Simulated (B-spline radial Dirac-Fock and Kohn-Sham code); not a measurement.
Method: ΔSCF Dirac-Fock with Breit, self-energy and vacuum polarisation, finite nucleus, configuration average. Computed with a radial atomic solver. Correlation and solid-state effects are left out.

Question: An atom or ion in its tabulated ground configuration has these computed binding energies (the last is its least bound level). Which is it?

| level | binding energy (eV) |
| --- | --- |
| L1 | 13383.5 |
| L2 | 12854.2 |
| L3 | 11670.1 |
| M2 | 4367.4 |
| M3 | 4098.4 |
| M5 | 3668.4 |
| N1 | 2219.1 |

Answer: Hf⁴³⁺: Z = 72 with 29 electrons, [Ar] 3d10 4s1.

Question: Identify the element and charge state from the binding energies below (tabulated ground configuration; the least bound level is included).

| level | binding energy (eV) |
| --- | --- |
| K | 6273.1 |
| L1 | 971.7 |
| L2 | 857.7 |
| L3 | 849.2 |
| M1 | 296.8 |
| M2,3 | 266.8 |

Answer: Cr¹⁰⁺: Z = 24 with 14 electrons, [Ne] 3s2 3p2. The hydrogen-like estimate √(E/Ry) = 21.5 for the K level lies 2.5 below Z; the outermost level, at 266.8 eV, fixes the charge.

Question: An atom or ion in its tabulated ground configuration has these computed binding energies (the last is its least bound level). Which is it?

```tsv
level	binding energy (eV)
K	50526.6
L1	10006.4
L2	9580.6
M1	3539.7
M2	3361.0
M3	3212.8
M4,5	2927.4
```

Answer: Eu³⁹⁺: Z = 63 with 24 electrons, [Ar] 3d6. The hydrogen-like estimate √(E/Ry) = 60.9 for the K level lies 2.1 below Z (screening lowers it, relativity raises it); the outermost level, at 2927.4 eV, fixes the charge.

Question: Identify the element and charge state from the binding energies below (tabulated ground configuration; the least bound level is included).

| level | binding energy (eV) |
| --- | --- |
| M4 | 5688.6 |
| M5 | 5427.3 |
| N1 | 2860.7 |
| N2 | 2661.4 |
| N3 | 2279.6 |
| O3 | 1072.7 |
| O4,5 | 931.8 |

Answer: Fm³¹⁺: Z = 100 with 69 electrons, [Xe] 4f14 5d1.
